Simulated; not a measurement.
`C[S][Zn][CH](C)C` + `OB(O)F` → `CC(C)OB(O)F` + `C[S][ZnH]`  (substitution at a C–Zn bond)

Computed with an electronic-structure code on PBE0-D4/def2-TZVP structures; ΔE is electronic, products minus reactants. CBS: MP2 limit from def2 TZ/QZ plus the TZ coupled-cluster correction, frozen cores. DFT in def2-TZVPP. B3LYP here is the variant with VWN-RPA as its local correlation; programs differ in this. Scalar relativity is left out up to krypton. Each species was taken in one conformer, which may not be the lowest.

| level | ΔE (kJ/mol) | difference from CCSD(T)/CBS |
| --- | --- | --- |
| PBE-D4 | 31.7 | 0.0 |
| r2SCAN-D4 | 25.6 | -6.1 |
| PBE0-D4 | 28.0 | -3.7 |
| B3LYP-D4 | 23.1 | -8.6 |
| ωB97X-V | 17.8 | -13.9 |
| ωB97M-V | 21.7 | -10.0 |
| B2PLYP | 28.4 | -3.3 |
| PBE | 33.2 | 1.5 |
| r2SCAN | 25.9 | -5.8 |
| PBE0 | 29.2 | -2.5 |
| B3LYP | 25.2 | -6.5 |
| HF/def2-TZVPP | 4.3 | -27.4 |
| MP2/def2-TZVPP | 39.6 | 7.9 |
| SCS-MP2/def2-TZVPP | 31.4 | -0.3 |
| CCSD/def2-TZVPP | 25.3 | -6.4 |
| CCSD(T)/def2-TZVPP | 28.1 | -3.6 |
| HF/def2-QZVPP | 3.9 | -27.8 |
| MP2/def2-QZVPP | 41.6 | 9.9 |
| SCS-MP2/def2-QZVPP | 33.4 | 1.7 |
| HF/CBS(def2) | 3.8 | -27.9 |
| MP2/CBS(def2) | 43.3 | 11.6 |
| CCSD/CBS(def2) | 29.0 | -2.7 |
| CCSD(T)/CBS | 31.7 | 0 |

Largest T1 diagnostic among the species: 0.014.

In def2-TZVPP, CCSD(T) changes the Hartree–Fock value by +23.8 kJ/mol (the triples alone add +2.7 kJ/mol) and MP2 by +35.4 kJ/mol. From PBE to PBE0 (25 % exact exchange), in def2-TZVPP and without D4, ΔE moves by −4.0 kJ/mol.

Wall-clock times of runs on species here (6 to 16 atoms): PBE0-D4/def2-TZVPP single point (4 runs), 1.2 to 8 s each on 2 to 4 threads, plus one NVIDIA H100 GPU for 2 of the runs; PBE0-D4/def2-TZVP vibrational analysis (3 runs), 36 s to 2.2 min each on 2 to 4 threads, plus one NVIDIA H100 GPU for one of the runs. They ran on AMD EPYC 7R13 or Arm Neoverse V2 (where recorded). Some hosts and some GPUs were shared with other jobs. The program was a development build.
